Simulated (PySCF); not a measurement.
# Electron correlation in At (astatine, neutral)

[Xe] 4f14 5d10 6s1 6p6, 2S determinant (an excited configuration). Computed with PySCF 2.14 in aug-cc-pVQZ-PP with one added diffuse shell each of s, p, d, f, g type with ECP60MDF (8s8p6d4f3g, 117 functions), with scalar relativity through the core potential. Frozen: 5s2 5p6 5d10; 7 electrons correlated.

MP2 pair energies summed by pair of shells (mhartree):

```json
{"pair": "6p-6p", "energy": "-158.85", "share (%)": "88.7"}
{"pair": "6s-6p", "energy": "-20.27", "share (%)": "11.3"}
```

Total MP2 correlation energy: -179.12 mhartree.

Same-spin part -29.84 and opposite-spin part -149.28 mhartree; SCS-MP2 scales them by 1/3 and 6/5 to -189.09 mhartree.
